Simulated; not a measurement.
A set of 12 reactions (carbene extrusion), with CCSD(T)/CBS values in kJ/mol:

| reaction | ΔE |
| --- | --- |
| `C[O][Al]([CH3])[F]` → `C[O][AlH][F]` + `[CH2]` (triplet) | 483.3 |
| `CC(C)(C)[O][Ge][Cl]` → `CC(C)[O][Ge][Cl]` + `[CH2]` (triplet) | 453.2 |
| `CS[Si]SC` → `[CH2]` (triplet) + `CS[Si]S` | 400.1 |
| `CN=S=O` → `[CH2]` (triplet) + `N=S=O` | 419.1 |
| `O=CCO` → `[CH2]` (triplet) + `O=CO` | 351.5 |
| `CBCSC` → `[CH2]` (triplet) + `CBCS` | 416.8 |
| `C[SiH]1[NH][AlH]1` → `[CH2]` (triplet) + `[NH]1[AlH][SiH2]1` | 478.8 |
| `CB(N)[SiH2][SiH3]` → `NB[SiH2][SiH3]` + `[CH2]` (triplet) | 480.0 |
| `C=C(C)CC` → `C=CCC` + `[CH2]` (triplet) | 448.2 |
| `CC1=C(C)B1` → `CC1=CB1` + `[CH2]` (triplet) | 454.3 |
| `[CH3][Al]([CH3])[SnH3]` → `[CH3][AlH][SnH3]` + `[CH2]` (triplet) | 482.1 |
| `[CH3][Ga]([SiH3])[SH]` → `[CH2]` (triplet) + `[SiH3][GaH][SH]` | 473.7 |

Computed with an electronic-structure code on PBE0-D4/def2-TZVP structures; ΔE is electronic, products minus reactants. CCSD(T)/CBS adds triple-zeta CCSD(T) − MP2 to the extrapolated MP2 energy (def2 sets, frozen cores). Small cases extrapolate CCSD(T) itself. Functionals use def2-TZVPP. Triplets are unrestricted, without spin–orbit coupling. Elements past krypton have def2 core potentials. For Ga, Ge, Sn outer-core shells are correlated without core-valence functions, which leaves a few kJ/mol of doubt a bond. Scalar relativity is left out up to krypton. Each species was taken in one conformer, which may not be the lowest. Close contacts that the SMILES don't draw, and that count in the energies: S···B 2.15 Å in `CBCS`.

Question: Give the mean, mean absolute and largest difference (level minus CCSD(T)/CBS, kJ/mol) for: PBE-D4, r2SCAN-D4, PBE0-D4, ωB97M-V, r2SCAN, PBE0, HF/def2-TZVPP, MP2/def2-TZVPP, CCSD/def2-TZVPP, CCSD(T)/def2-TZVPP, MP2/def2-QZVPP, SCS-MP2/def2-QZVPP, HF/CBS(def2), CCSD/CBS(def2). (An estimate is asked.)

Answer: Computed: 
```csv
level,mean,mean absolute,largest
PBE-D4,6.0,6.3,12.9
r2SCAN-D4,-22.1,22.1,-28.7
PBE0-D4,-2.9,3.6,-7.7
ωB97M-V,1.7,2.1,3.6
r2SCAN,-24.1,24.1,-30.0
PBE0,-8.9,8.9,-16.1
HF/def2-TZVPP,-150.1,150.1,-159.4
MP2/def2-TZVPP,1.5,3.5,-6.3
CCSD/def2-TZVPP,-23.7,23.7,-27.6
CCSD(T)/def2-TZVPP,-12.3,12.3,-15.6
MP2/def2-QZVPP,8.6,8.6,11.4
SCS-MP2/def2-QZVPP,9.3,9.3,12.7
HF/CBS(def2),-150.0,150.0,-159.2
CCSD/CBS(def2),-11.6,11.6,-14.5
```

The largest T1 diagnostic in the set is 0.020, for `N=S=O` (customary mark 0.02).

CCSD(T)/CBS is a level of theory with its own doubt, and the functionals carry their triple-zeta basis error, so these figures describe this set and don't rank the functionals.

Wall-clock times of runs on species here (3 to 16 atoms): PBE-D4/def2-TZVPP single point (25 runs), 0.5 to 6 s each on 2 to 4 threads, plus one NVIDIA H100 GPU for 2 of the runs; B97M-V/def2-TZVPP single point (18 runs), 1.1 to 17 s each on 2 to 4 threads, plus one NVIDIA H100 GPU for one of the runs; MP2/def2-QZVPP single point (20 runs), 4.8 to 49 s each on 2 to 4 threads, plus one NVIDIA H100 GPU for 2 of the runs; PBE0-D4/def2-TZVP vibrational analysis (17 runs), 1.9 s to 3.9 min each on 2 to 4 threads, plus one NVIDIA H100 GPU for one of the runs. They ran on various AMD EPYC, Arm Neoverse and Intel Xeon processors (where recorded). Some hosts and some GPUs were shared with other jobs. The program was a development build.
